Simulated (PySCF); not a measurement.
Excitations are Tamm–Dancoff values on a coarser integration grid. The basis has no diffuse functions, so Rydberg states are missing or too high.

Z-matrix (Å, degrees):
```
C
C 1 1.3334
H 1 1.0879 2 117.35
H 2 1.0900 1 118.87 3 0.00
C 2 1.4886 4 115.17 1 -180.00
H 5 1.0919 2 112.46 4 179.99
H 5 1.0946 6 108.09 2 122.50
H 5 1.0946 6 108.09 7 115.01
Si 1 1.8636 3 117.40 2 180.00
H 9 1.4865 1 109.02 3 -0.02
H 9 1.4893 10 108.32 1 -121.91
H 9 1.4893 10 108.32 11 -116.18
```
Charge 0, spin multiplicity 1.

Estimate the HOMO–LUMO gap, HOMO, brightest of the four lowest singlets (TDA), T1 excitation (TDA) and LUMO that PySCF with PBE-D3(BJ)/def2-TZVP // PBE0-D3(BJ)/def2-TZVP returns for this input.


* **HOMO–LUMO gap**: 5.03 eV
* **HOMO**: -6.41 eV
* **brightest of the four lowest singlets (TDA)**: 6.55 eV
* **T1 excitation (TDA)**: 4.17 eV
* **LUMO**: -1.38 eV
